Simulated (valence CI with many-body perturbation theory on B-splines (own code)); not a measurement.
**Ra LXXXIV: electric-dipole lines**

Method: configuration interaction combined with many-body perturbation theory (CI+MBPT): three valence electrons over a frozen Dirac-Fock core [He], radial functions for each j: 11 s, 11 p, 10 d, 8 f, 5 g, 2 h, with the one-electron correlation potential Σ1, the two-electron term Σ2, the three-electron term Σ3, Breit, model QED; selected CI, second order for the rest, scaled by the run's own slope (own B-spline code, finite nucleus).

The last digits are not significant, and no measured levels were compared; by estimate large intervals hold to a few tenths of a per cent, small ones and those within an open d or f shell to about a per cent.

Lines 1 to 50 of 587 in falling wavelength, among levels below 202870 × 10³ cm⁻¹, chosen from the strongest by gf and those to the six lowest levels. Wavelengths and rates use the calculated energies. Electric multipoles are in the length gauge, E1 and E2 with the static RPA response of the core. Weak lines are less certain than strong ones. Lines between different terms over intervals too small for the method are left out, as are lines whose strength nearly cancels. The highest levels of a list are the least certain.

Levels are named by their leading jj configuration (3d3/2^4 stands for four electrons in 3d with j = 3/2), which in mixed levels can hold well under half, so a name can repeat and another be missing. Letters in brackets count levels of one name in rising energy.

```csv
λ vac (nm),Upper,Lower,A (s⁻¹),S (a.u.) with core polarisation,S without
47.28,(2s 2p1/2 5g7/2) J=9/2,(2s 2p1/2 5f5/2) J=7/2,5.81e+08,3.03e-01,3.03e-01
42.33,(2p1/2^2 5f7/2) J=7/2,(2p1/2^2 5d5/2) J=5/2,1.44e+09,4.31e-01,4.31e-01
40.92,(2s 2p1/2 5f7/2) J=5/2,(2s 2p1/2 5d5/2) J=3/2,1.42e+09,2.87e-01,2.87e-01
40.75,(2s 2p1/2 5f7/2) J=7/2 [b],(2s 2p1/2 5d5/2) J=5/2 [b],1.48e+09,3.96e-01,3.96e-01
40.42,(2s 2p1/2 5f7/2) J=7/2 [a],(2s 2p1/2 5d5/2) J=5/2 [a],1.63e+09,4.26e-01,4.26e-01
39.95,(2s 2p1/2 5f7/2) J=9/2,(2s 2p1/2 5d5/2) J=7/2,1.71e+09,5.38e-01,5.38e-01
38.45,(2s^2 5f7/2) J=7/2,(2s^2 5d5/2) J=5/2,1.92e+09,4.30e-01,4.30e-01
21.02,(2s 2p1/2 5f5/2) J=3/2,(2s 2p1/2 5d3/2) J=1/2,8.16e+09,1.50e-01,1.50e-01
20.82,(2s 2p1/2 5f5/2) J=5/2 [b],(2s 2p1/2 5d3/2) J=3/2 [b],9.31e+09,2.49e-01,2.49e-01
20.59,(2p1/2^2 5f5/2) J=5/2,(2p1/2^2 5d3/2) J=3/2,1.16e+10,3.00e-01,3.00e-01
20.38,(2s 2p1/2 5f5/2) J=5/2 [a],(2s 2p1/2 5d3/2) J=3/2 [a],1.19e+10,2.98e-01,2.98e-01
20.32,(2s^2 5f5/2) J=5/2,(2s^2 5d3/2) J=3/2,1.20e+10,2.99e-01,2.99e-01
20.15,(2s 2p1/2 4f7/2) J=9/2,(2s 2p1/2 4d5/2) J=7/2,3.73e+09,1.50e-01,1.50e-01
20.11,(2s 2p1/2 5f5/2) J=7/2,(2s 2p1/2 5d3/2) J=5/2,1.23e+10,3.94e-01,3.94e-01
18.73,(2s 2p1/2 5d5/2) J=7/2,(2s 2p1/2 5p3/2) J=5/2,1.99e+10,5.17e-01,5.17e-01
18.72,(2p1/2^2 5d5/2) J=5/2,(2p1/2^2 5p3/2) J=3/2,2.01e+10,3.90e-01,3.90e-01
18.55,(2s 2p1/2 5d5/2) J=5/2 [a],(2s 2p1/2 5p3/2) J=3/2 [a],2.04e+10,3.85e-01,3.85e-01
18.50,(2s 2p1/2 5d5/2) J=5/2 [b],(2s 2p1/2 5p3/2) J=3/2 [b],1.76e+10,3.29e-01,3.29e-01
18.33,(2s^2 5d5/2) J=5/2,(2s^2 5p3/2) J=3/2,2.10e+10,3.84e-01,3.84e-01
18.26,(2s 2p1/2 5d5/2) J=3/2,(2s 2p1/2 5p3/2) J=1/2,1.63e+10,1.96e-01,1.96e-01
10.80,(2s 2p1/2 4f5/2) J=5/2 [b],(2s 2p1/2 4d3/2) J=3/2 [b],1.84e+10,6.86e-02,6.86e-02
10.69,(2p1/2^2 4f5/2) J=5/2,(2p1/2^2 4d3/2) J=3/2,2.33e+10,8.43e-02,8.43e-02
10.46,(2s 2p1/2 4f5/2) J=5/2 [a],(2s 2p1/2 4d3/2) J=3/2 [a],2.43e+10,8.23e-02,8.23e-02
10.44,(2s^2 4f5/2) J=5/2,(2s^2 4d3/2) J=3/2,2.47e+10,8.31e-02,8.31e-02
10.32,(2s 2p1/2 4f5/2) J=7/2,(2s 2p1/2 4d3/2) J=5/2,2.57e+10,1.12e-01,1.12e-01
9.604,(2s 2p1/2 4d5/2) J=7/2,(2s 2p1/2 4p3/2) J=5/2,5.39e+10,1.89e-01,1.89e-01
9.555,(2s 2p1/2 4d5/2) J=3/2,(2s 2p1/2 4p3/2) J=1/2,3.84e+10,6.61e-02,6.61e-02
9.544,(2p1/2^2 4d5/2) J=5/2,(2p1/2^2 4p3/2) J=3/2,5.57e+10,1.43e-01,1.43e-01
9.463,(2s 2p1/2 4d5/2) J=5/2 [a],(2s 2p1/2 4p3/2) J=3/2 [a],5.60e+10,1.40e-01,1.40e-01
9.432,(2s^2 4d5/2) J=5/2,(2s^2 4p3/2) J=3/2,5.55e+10,1.38e-01,1.38e-01
9.380,(2s 2p1/2 4d5/2) J=5/2 [b],(2s 2p1/2 4p3/2) J=3/2 [b],4.90e+10,1.20e-01,1.20e-01
5.800,(2s 2p1/2 5d3/2) J=3/2 [b],(2s 2p1/2 5p1/2) J=1/2 [b],2.98e+11,1.15e-01,1.15e-01
5.776,(2s 2p1/2 5d3/2) J=1/2,(2s 2p1/2 5p1/2) J=1/2 [b],4.77e+11,9.06e-02,9.06e-02
5.718,(2p1/2^2 5d3/2) J=3/2,(2p1/2^2 5p1/2) J=1/2,5.66e+11,2.09e-01,2.09e-01
5.702,(2s 2p1/2 5d3/2) J=3/2 [a],(2s 2p1/2 5p1/2) J=1/2 [a],5.64e+11,2.06e-01,2.06e-01
5.702,(2s^2 5d3/2) J=3/2,(2s^2 5p1/2) J=1/2,5.59e+11,2.05e-01,2.05e-01
5.694,(2s 2p1/2 5d3/2) J=5/2,(2s 2p1/2 5p1/2) J=3/2,5.67e+11,3.10e-01,3.10e-01
5.623,(2s 2p1/2 5d3/2) J=3/2 [b],(2s 2p1/2 5p1/2) J=3/2,2.61e+11,9.14e-02,9.14e-02
5.548,(2s 2p1/2 5p3/2) J=1/2,(2s 2p1/2 5s) J=1/2 [b],5.82e+11,9.82e-02,9.82e-02
5.540,(2s 2p1/2 5p3/2) J=3/2 [b],(2s 2p1/2 5s) J=1/2 [b],3.74e+11,1.26e-01,1.26e-01
5.490,(2p1/2^2 5p3/2) J=3/2,(2p1/2^2 5s) J=1/2,6.95e+11,2.27e-01,2.27e-01
5.466,(2s^2 5p3/2) J=3/2,(2s^2 5s) J=1/2,6.80e+11,2.19e-01,2.19e-01
5.464,(2s 2p1/2 5p3/2) J=3/2 [a],(2s 2p1/2 5s) J=1/2 [a],6.94e+11,2.24e-01,2.24e-01
5.449,(2s 2p1/2 5p3/2) J=5/2,(2s 2p1/2 5s) J=3/2,7.09e+11,3.40e-01,3.40e-01
5.438,(2s 2p1/2 5p3/2) J=3/2 [b],(2s 2p1/2 5s) J=3/2,3.02e+11,9.60e-02,9.60e-02
4.055,(2p1/2^2 3d5/2) J=5/2,(2p1/2^2 3p3/2) J=3/2,1.83e+11,3.61e-02,3.61e-02
4.042,(2s 2p3/2 3d5/2) J=7/2 [a],(2s 2p3/2 3p3/2) J=5/2 [a],1.18e+11,3.07e-02,3.07e-02
4.029,(2s 2p1/2 2p3/2) J=5/2,(2s^2 2p3/2) J=3/2,1.30e+10,2.52e-03,2.53e-03
4.023,(2p1/2 2p3/2 3d5/2) J=7/2 [b],(2p1/2 2p3/2 3p3/2) J=5/2 [b],1.08e+11,2.77e-02,2.77e-02
4.009,(2s 2p3/2 3d5/2) J=9/2,(2s 2p3/2 3p3/2) J=7/2,1.69e+11,5.37e-02,5.37e-02
```

Run time: a run of the calculation behind this needed 1.7 min on one thread of Arm Neoverse V2. The host was shared with other jobs.
